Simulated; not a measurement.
Reaction (redistribution): `F[SiH]([AlH2])S` + `O=C=N[SiH2]F` → `F[SiH2][SiH](F)S` + `O=C=[N][AlH2]`

Gas-phase electronic energies from the program, PBE0-D4/def2-TZVP geometries. CBS: MP2 limit from def2 TZ/QZ plus the TZ coupled-cluster correction, frozen cores. Functionals use def2-TZVPP. HSE06 is defined as in plane-wave codes. One conformer a species, not always the lowest. Close contacts that the SMILES don't draw, and that count in the energies: S···Al 2.53 Å in `F[SiH]([AlH2])S`.

CCSD(T)/CBS gives -8.8 kcal/mol.

Another level gave -7.0 kcal/mol. Which?
A. BHLYP-D4/def2-TZVPP
B. HSE06-D4/def2-TZVPP
C. ωB97X-V/def2-TZVPP
D. LDA (SPW92)/def2-TZVPP

B. HSE06-D4 -7.0, LDA (SPW92) -3.8, ωB97X-V -9.4, BHLYP-D4 -10.5 kcal/mol.

Largest T1 diagnostic among the species: 0.016.

At CCSD(T), def2-SVP lies −1.1 kcal/mol from the extrapolated value and def2-TZVPP +0.2 kcal/mol. Leaving LDA and LC-ωPBE aside and taking each functional with its dispersion term where it has one, the values, not all of them listed here, spread over 4.2 kcal/mol, from BHLYP-D4 to PBE-D4. LDA lies +2.6 kcal/mol from PBE without D4.

CCSD(T)/CBS has its own doubt, a few kJ/mol and more with outer-core shells, so smaller differences from it don't rank the levels.

Wall-clock times of runs on species here (6 to 9 atoms): PBE-D4/def2-TZVPP single point (4 runs), 1.5 to 2.8 s each; PBE0-D4/def2-TZVP vibrational analysis (4 runs), 50 s to 2.1 min each. They ran on 2 to 4 threads of various AMD EPYC and Arm Neoverse processors (where recorded). Some hosts were shared with other jobs. The program was a development build.
